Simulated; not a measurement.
Results of a calculation; reference values are marked as such.
All-electron atom: Hs20+ in [Hg] 5f(5/2: 6, 7/2: 1) 6p(1/2: 1, 3/2: 0) (not the ground configuration). Code: a radial shooting solver on a logarithmic mesh with Libxc functionals. Model: Dirac Kohn-Sham, relativistic LDA (MacDonald-Vosko exchange, VWN5 correlation), spin-unpolarised, spherical densities, finite nucleus; Fermi nuclear charge, rms radius 5.97 fm (estimated from 0.836 A^(1/3) + 0.57 fm).

Normalised radial functions P(r) = r R(r) (large component), r in bohr:

r            6p1/2    6p3/2
0.0009424   0.0395   0.0032
0.001247    0.0491   0.0052
0.00165     0.0612   0.0085
0.002183    0.0767   0.0138
0.002888    0.0964   0.0222
0.003821    0.1216   0.0353
0.005056    0.1529   0.0550
0.006744    0.1917   0.0848
0.008923    0.2336   0.1249
0.01181     0.2734   0.1760
0.01562     0.2982   0.2324
0.02067     0.2864   0.2792
0.02735     0.2109   0.2879
0.03618     0.0527   0.2207
0.04788    -0.1699   0.0513
0.06335    -0.3662  -0.1907
0.08449    -0.3742  -0.3795
0.1118     -0.0791  -0.3087
0.1479      0.3740   0.0762
0.1957      0.5435   0.4856
0.259       0.0926   0.4112
0.3426     -0.6170  -0.2402
0.4533     -0.6847  -0.7487
0.5998      0.1917  -0.3268
0.7936      1.1321   0.7084
1.059       1.1905   1.2298
1.401       0.5931   0.8237
1.853       0.1400   0.2573
2.452       0.0135   0.0336
3.244       0.0004   0.0015

6p1/2: eigenvalue -445.65 eV, 4 radial nodes at r = 0.0389, 0.118, 0.268, 0.571 bohr, <r> = 0.943 bohr, 90 % of the charge inside 1.31 bohr. 6p3/2 (empty): eigenvalue -392.91 eV, 4 radial nodes at r = 0.0510, 0.141, 0.313, 0.658 bohr, <r> = 1.06 bohr, 90 % of the charge inside 1.47 bohr.

Timing: the run behind this took 0.18 s (wall time) on one thread (processor not recorded).
